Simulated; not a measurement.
Results of a calculation; reference values are marked as such.
Te, 52 electrons, occupied as [Kr] 4d10 5s2 5p4 (the NIST ground configuration). Level of theory: Dirac Kohn-Sham, LDA (Slater exchange, Perdew-Wang correlation), spin-unpolarised, spherical densities, finite nucleus; open shells are shared between the two j in proportion to 2j + 1; Fermi nuclear charge, rms radius 4.7423 fm (a radial shooting solver on a logarithmic mesh with Libxc functionals).

Radial electron density D(r) = 4 pi r^2 rho(r):

r (bohr)  D(r) (e/bohr)
0.002979          11.20
0.004135          18.23
0.005695          28.03
0.007842          40.58
0.01089           54.47
0.01499           65.09
0.02065           68.19
0.02866           63.18
0.03947           59.30
0.05436           68.26
0.07546           84.43
0.1039            81.90
0.1431            63.82
0.1986            65.78
0.2736            70.53
0.3767            42.17
0.523             23.02
0.7202            26.64
0.9998            18.08
1.377             7.482
1.896             4.005
2.632             2.316
3.625            0.8561
4.992            0.1701
6.929           0.01438
9.543         0.0004536

D(r) has 4 maxima, at r = 0.0195, 0.0858, 0.249, 0.720 bohr, and minima at 0.0382, 0.164, 0.531 bohr, inside which lie 2.02, 11.21, 29.04 electrons.

The calculation behind this took 0.17 s of wall time on one thread (processor not recorded).
